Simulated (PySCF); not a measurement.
# Substituent chemical shifts

Parent skeleton `[CH3:1][C:2](=[O:3])[SiH:4]([NH2:5])[SiH3:6]`; one hydrogen on atom 1 is replaced by X. Hydrogens on one atom are averaged.

All values are calculated (PySCF 2.14.0 with density-fitted response routines): geometry: GFN2-xTB, shieldings: GIAO PBE0/pcSseg-1. Fast rotation and ring inversion assumed for equivalent nuclei, single conformer, no solvent, no relativistic terms.

Shifts are taken against calculated references (same method and geometry level): ¹³C and ²⁹Si and ¹H vs TMS; H2O for ¹⁷O; ¹⁵N against NH3.

Known members:
```csv
X,C1,C2,O3,Si4,N5,Si6,H(C1),H(Si4),H(Si6)
propynyl,43.6,246.8,810.8,-54.5,0.0,-117.2,3.33,5.69,3.43
OSiH3,78.8,257.1,810.3,-54.8,-2.1,-117.1,4.19,5.73,3.43
```

Four more derivatives gave (δ, ppm):
```tsv
compound	C1	C2	O3	Si4	N5	Si6	H(C1)	H(Si4)	H(Si6)
1	60.8	257.9	836.0	-51.7	9.1	-121.3	2.34	5.03	3.43
2	56.2	240.8	818.7	-48.8	-1.8	-111.7	4.04	5.58	3.44
3	86.4	256.4	830.7	-51.4	7.1	-113.6	3.90	5.20	3.52
4	72.1	241.1	871.4	-49.7	15.3	-118.5	4.76	5.03	3.33
```

Their substituents are CH=NMe, CHO, OC2H5, iPr. Which is which?

Answers

1: X = iPr (CC(C)CC(=O)[Si@H](N)[SiH3]); 2: X = CH=NMe (C/N=C\CC(=O)[Si@H](N)[SiH3]); 3: X = OC2H5 (CCOCC(=O)[Si@H](N)[SiH3]); 4: X = CHO (N[Si@H]([SiH3])C(=O)CC=O).

Unscaled 17O shifts of doubly bonded oxygen tend to come out too high, by tens of ppm or more. Experimental scales use liquid or dissolved standards, which lie at an offset from isolated H2O (liquid H2O: subtract about 36 ppm) and NH3 (liquid NH3: subtract about 20 ppm). Unscaled 15N shifts of sp2 nitrogen come out 20 to 40 ppm too high even then.

Run times: 6 timed runs behind this (PBE0/pcSseg-1 NMR shielding; inputs of 17 to 24 atoms) needed 66 to 98 s of wall time each (median 68 s), on one thread of Arm Neoverse N1 or Arm Neoverse V1. The hosts were shared with other jobs.
